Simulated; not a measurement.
`C[C](F)(F)[GeH3]`, relaxed with RKS PBE-D4/def2-SVP in the Gaussian-basis code of the program from a rough embedded geometry. The force threshold is 0.03 eV/Å; the program also tests the step.

Total charge 0; spin multiplicity 1.

Start:

```xyz
11

C     1.093   -0.955   -0.055
C     0.521    0.453   -0.220
F     0.700    0.871   -1.540
F     1.236    1.349    0.682
Ge   -1.377    0.552    0.184
H     0.867   -1.320    0.980
H     2.125   -0.991   -0.291
H     0.489   -1.608   -0.745
H    -1.617    0.055    1.701
H    -1.874    1.991    0.063
H    -2.165   -0.398   -0.759
```

| step | energy (eV) | largest force (eV/Å) | largest move (Å) |
| --- | --- | --- | --- |
| 1 | -64093.8357 | 2.489 | 0.000 |
| 2 | -64094.0518 | 1.123 | 0.119 |
| 3 | -64094.0969 | 0.273 | 0.060 |
| 4 | -64094.1001 | 0.065 | 0.019 |
| 5 | -64094.1004 | 0.017 | 0.008 |

End:

```xyz
11

C     1.108   -0.981   -0.066
C     0.504    0.399   -0.196
F     0.699    0.861   -1.485
F     1.179    1.269    0.643
Ge   -1.458    0.571    0.223
H     0.996   -1.356    0.970
H     2.187   -0.926   -0.314
H     0.614   -1.688   -0.759
H    -1.703    0.123    1.687
H    -1.854    2.054    0.042
H    -2.272   -0.326   -0.744
```

Run time 7.5 s (4 threads of an Arm Neoverse V2 on a shared host); peak host memory 0.16 GiB.
